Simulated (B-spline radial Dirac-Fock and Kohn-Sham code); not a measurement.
# X-ray scattering factor of Fr⁶⁰⁺

System: the Fr⁶⁰⁺ ion, [Ar] 3d9.

Calculated with a radial atomic solver, using configuration-average Dirac-Fock orbitals. f₀ is the Fourier transform of the spherical electron density, S the Waller-Hartree incoherent function, and s = sin θ/λ. The electron scattering factor follows from the Mott-Bethe formula f_e = 0.023934 Å⁻¹·(Z − f₀)/s².

| s (Å⁻¹) | f₀ | S | f_e (Å) |
| --- | --- | --- | --- |
| 0 | 27.000 | 0.000 | – |
| 0.05 | 26.991 | 0.007 | 574.499 |
| 0.07 | 26.983 | 0.015 | 293.153 |
| 0.08 | 26.978 | 0.019 | 224.465 |
| 0.1 | 26.965 | 0.030 | 143.687 |
| 0.13 | 26.941 | 0.050 | 85.056 |
| 0.16 | 26.911 | 0.076 | 56.178 |
| 0.2 | 26.861 | 0.118 | 35.984 |
| 0.25 | 26.784 | 0.184 | 23.060 |
| 0.31 | 26.668 | 0.282 | 15.026 |
| 0.39 | 26.477 | 0.444 | 9.524 |
| 0.49 | 26.181 | 0.694 | 6.063 |
| 0.61 | 25.745 | 1.059 | 3.940 |
| 0.76 | 25.086 | 1.608 | 2.566 |
| 0.95 | 24.091 | 2.427 | 1.668 |
| 1.19 | 22.627 | 3.611 | 1.088 |
| 1.48 | 20.649 | 5.177 | 0.725 |
| 1.85 | 17.989 | 7.234 | 0.483 |
| 2.31 | 14.798 | 9.665 | 0.324 |
| 2.89 | 11.395 | 12.325 | 0.217 |
| 3.6 | 8.461 | 14.927 | 0.145 |
| 4.5 | 6.375 | 17.424 | 0.095 |
| 5.62 | 5.127 | 19.701 | 0.062 |

f₀ starts at the number of electrons, 27, and has fallen to half at s ≈ 2.53 Å⁻¹. The sum of ⟨r²⟩ over the electrons is 0.4725 bohr². For an ion f_e diverges as s goes to zero, because of the net charge.
